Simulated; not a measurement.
`[GaH2][CH]1C[CH2][GeH2]1` + `F[SiH2]N[SiH3]` → `F[SiH2][N]([SiH3])[GaH2]` + `C1[CH2][GeH2][CH2]1`  (ligand exchange at a Ga–C bond)

Calculated with an electronic-structure code (gas phase, PBE0-D4/def2-TZVP geometries, no zero-point term in ΔE). CBS: MP2 limit from def2 TZ/QZ plus the TZ coupled-cluster correction, frozen cores. This one scheme is used for every species. DFT in def2-TZVPP. B3LYP here is the variant with VWN-RPA as its local correlation; programs differ in this. For Ga, Ge outer-core shells are correlated without core-valence functions, which leaves a few kJ/mol of doubt a bond. Scalar relativity is left out up to krypton. One conformer a species, not always the lowest.

**Question.** Is it downhill or uphill in electronic energy at CCSD(T)/CBS, and by how much? (An estimate is asked.)

**Answer.** The calculation gave: Downhill: ΔE = -0.63 eV.

**Question.** What do these levels give: PBE-D4, ωB97X-V, r2SCAN, B3LYP, MP2/CBS(def2), CCSD/CBS(def2)? (Estimate.)

**Answer.** Computed: PBE-D4 -0.61, ωB97X-V -0.66, r2SCAN -0.66, B3LYP -0.64, MP2/CBS(def2) -0.62, CCSD/CBS(def2) -0.64 eV.

Largest T1 diagnostic among the species: 0.013.

In def2-TZVPP, CCSD(T) changes the Hartree–Fock value by +0.05 eV (the triples alone add +0.00 eV) and MP2 changes it by +0.06 eV.

Wall times of runs on species here (10 to 14 atoms): PBE-D4/def2-TZVPP single point (4 runs), 2.6 to 9.6 s each on 2 to 4 threads, plus one NVIDIA H100 GPU for 2 of the runs; PBE0-D4/def2-TZVP vibrational analysis (2 runs), 46 to 75 s each on one NVIDIA H100 GPU, with 2 threads. They ran on AMD EPYC 7R13 or Arm Neoverse V1. The hosts and some GPUs were shared with other jobs. The program was a development build.
